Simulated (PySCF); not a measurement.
**Computed properties of In(H)2(OH)(HOMe) (CH7InO2), SMILES CO.[OH][InH2] (of its parts, which are bonded in the computed structure), neutral, multiplicity 1**

In(H)2(OH)(HOMe) (CH7InO2), SMILES CO.[OH][InH2] (of its parts, which are bonded in the computed structure), neutral, multiplicity 1. The structure is a stationary point at B3LYP-D3(BJ)/def2-SVP. The structure was generated by enumeration; whether it is a known compound was not checked. The def2 effective core potentials stand for the cores of In; spin–orbit coupling is left out. The values are those of a single conformer. All values are computed for the isolated molecule unless a solvent is named; none is compared with measurement here.

**Structure.** All 27 harmonic modes at B3LYP-D3(BJ)/def2-SVP (PySCF) are real, so it is a minimum.

**Vibrations.** The strongest infrared lines (harmonic, unscaled, degenerate partners summed) lie at 1760 cm⁻¹ (200 km/mol, H 99 %), 1781 cm⁻¹ (190 km/mol, H 99 %), 537 cm⁻¹ (170 km/mol, O 55 %, H 31 %, In 13 %). The softest mode is at 64 cm⁻¹ and the zero-point energy is 49.0 kcal/mol.

**Electronic structure.** r2SCAN/def2-TZVP (PySCF) places the frontier levels at -6.26 and -0.72 eV, a gap of 5.54 eV, and gives a dipole moment of 3.69 D and a mean polarisability of 61.5 bohr³. PBE/def2-TZVP (PySCF) at the same geometry gives -5.96 and -1.21 eV, so its gap is 0.79 eV narrower. An orbital gap is neither the optical nor the fundamental gap.

**Excitations.** TDA-PBE0/def2-SVPD (PySCF) has S1 at 5.94 eV (209 nm, f = 0.003, weak); the most intense of the 10 singlets computed lies at 7.22 eV (f = 0.11). T1 (TDA) is at 5.62 eV, 0.32 eV under S1. TDA-PBE/def2-SVPD (PySCF) puts S1 at 4.95 eV. No vertical singlet excitation falls in the visible range (under 3.1 eV).
